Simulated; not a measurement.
Reactions of CH₃BCl₂O, SMILES `OB(Cl)CCl`.

Program: an electronic-structure code. Geometries: PBE0-D4/def2-TZVP. ΔE: electronic, gas phase. CBS: MP2 limit from def2 TZ/QZ plus the TZ coupled-cluster correction, frozen cores. This one scheme is used for every species, atoms too. Functionals use def2-TZVPP. Open shells (•) are unrestricted, without spin–orbit coupling. Spin–orbit coupling would lower the free atoms: a little for B, C, Cl, O. For Ge outer-core shells are correlated without core-valence functions, so the limit isn't a true one: a few kJ/mol of doubt a bond, and 10 to 20 or more in all where bonds break to atoms. Scalar relativity is left out up to krypton. Each species was taken in one conformer, which may not be the lowest.

| reaction | r2SCAN-D4 (kJ/mol) | HF/CBS(def2) (kJ/mol) | MP2/CBS(def2) (kJ/mol) | CCSD(T)/CBS(def2) (kJ/mol) |
| --- | --- | --- | --- | --- |
| `OB(Cl)CCl` → B• + C• + 2 Cl• + 3 H• + O• | 3110 | 2268 | 3176 | 3074 |
| `OB(Cl)CCl` + NH₃ → `NCB(O)Cl` + HCl | 35 | 27 | 36 | 33 |
| `OB(Cl)CCl` + H₂O → `OB(O)Cl` + `CCl` | -115 | -137 | -107 | -108 |
| `OB(Cl)CCl` + H–F → `OB(Cl)CF` + HCl | 48 | 34 | 70 | 59 |
| `OB(Cl)CCl` + `BS` → `BSB(O)Cl` + `CCl` | -26 | -27 | -31 | -26 |
| `OB(Cl)CCl` + H₂ → `OBCCl` + HCl | 77 | 52 | 78 | 69 |
| `OB(Cl)CCl` + H₂ → `OBCl` + `CCl` | -6 | -41 | -5 | -10 |
| `OB(Cl)CCl` + NH₃ → `NB(O)Cl` + `CCl` | -97 | -116 | -95 | -94 |
| `OB(Cl)CCl` + GeH₄ → `O[B]([GeH3])CCl` + HCl | 120 | 129 | 115 | 110 |
| `OB(Cl)CCl` → `[CH2]` (triplet) + `OB(Cl)Cl` | 322 | 196 | 355 | 347 |

Largest T1 diagnostic: 0.015, for `BS`.

Wall times of runs on species here (2 to 11 atoms): PBE0-D4/def2-TZVPP single point (19 runs), 0.05 to 10 s each; r2SCAN-D4/def2-TZVPP single point (19 runs), 0.2 to 17 s each; PBE0-D4/def2-TZVP relaxation (19 runs), 0.15 to 71 s each; PBE0-D4/def2-TZVP vibrational analysis (18 runs), 0.15 s to 4 min each. They ran on 2 to 4 threads of various AMD EPYC, Arm Neoverse and Intel Xeon processors (where recorded). Some hosts were shared, so the times are rough. The program was a development build.
